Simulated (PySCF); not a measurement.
Correlation energy of Mo²⁺ (molybdenum, charge +2)

[Kr] 4d3 5s1, high-spin 5F determinant (an excited configuration). Computed with PySCF 2.14 in Sapporo-DKH3-TZP-2012 (9s7p5d2f1g, 78 functions), with scalar relativity by spin-free X2C-1e. Frozen: [Ar] 3d10; 12 electrons correlated.

```json
{"level": "CCSD", "correlation energy (mhartree)": "-307.60"}
{"level": "(T)", "correlation energy (mhartree)": "-6.95"}
{"level": "CCSD(T)", "correlation energy (mhartree)": "-314.55"}
```

Diagnostics: T1 = 0.0071, D1 = 0.0293, largest double amplitude 0.028.

Cost of the coupled-cluster step: of the order of 25 core-seconds, for 12 correlated electrons.
